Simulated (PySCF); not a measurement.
At²⁺ (astatine, charge +2): UHF calculation

Configuration: [Xe] 4f14 5d10 6s2 6p3, high-spin 4S determinant. Calculation: PySCF 2.14, in aug-cc-pVTZ-PP with one added diffuse shell each of d, f type with ECP60MDF (6s5p5d3f, 67 functions); a scalar-relativistic core potential.

| Quantity | Value |
| --- | --- |
| Total energy | -260.418725 hartree |
| One-electron energy | -437.6076 hartree |
| Hartree (Coulomb) energy | 195.0634 hartree |
| Exchange energy | -17.8746 hartree |
| ⟨S²⟩ | 3.7536 |
| ⟨L²⟩ | 0.000 |
| Sum of ⟨r⟩ | 29.35 bohr |
| Sum of ⟨r²⟩ | 48.14 bohr² |

| shell | electrons | mean orbital energy (hartree) | rms radius, mean of both spins (bohr) |
| --- | --- | --- | --- |
| 5s α | 1 | -8.52131 | 0.851 |
| 5s β | 1 | -8.49390 | 0.851 |
| 5p α | 3 | -5.80813 | 0.960 |
| 5p β | 3 | -5.78575 | 0.960 |
| 5d α | 5 | -2.52877 | 1.20 |
| 5d β | 5 | -2.50411 | 1.20 |
| 6s α | 1 | -1.68906 | 2.04 |
| 6s β | 1 | -1.42164 | 2.04 |
| 6p α | 3 | -1.05265 | 2.49 |

Energies and moments cover only the electrons outside the core potential. Spin-orbit coupling, which splits the p, d and f shells strongly at this Z, is absent. Spin-orbit coupling is strong in this species (close to jj coupling), so the high-spin LS determinant is a model state, not a physical level.
